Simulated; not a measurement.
Basis-set extrapolation for CH6BClOSi (`C[SiH2]B(O)Cl`) (PBE0-D4/def2-TZVP geometry, frozen core). Multiplicity 1, RHF reference.

```tsv
	def2-TZVPP	def2-QZVPP
HF	-889.521870	-889.550053
MP2 correlation	-0.828986	-0.894781
CCSD(T) correlation	-0.918429	not run
```

Energies in hartree. Use E(X) = E(∞) + A·exp(−7.88·√X) for Hartree–Fock and E(X) = E(∞) + B·X^(−2.97) for correlation, with X = 3 and 4, and add CCSD(T) minus MP2 of the smaller set to the MP2 limit.

Task: What is the CCSD(T) energy at the basis-set limit?

Result: HF limit: -889.550053 + (-0.028183) × 0.13774 = -889.55393. MP2 limit: -0.894781 + (-0.065795) × 0.74074 = -0.94352. Higher-order term: -0.918429 − (-0.828986) = -0.08944. Total: -890.58689 hartree, 92.0 kcal/mol below CCSD(T)/def2-TZVPP.

Wall-clock times of runs on this molecule (11 atoms): PBE0-D4/def2-TZVPP single point, 2.5 s; CCSD(T)/def2-TZVPP single point, 2 min. They ran on 4 threads of Arm Neoverse V2. The hosts were shared, so the times are rough. The program was a development build.
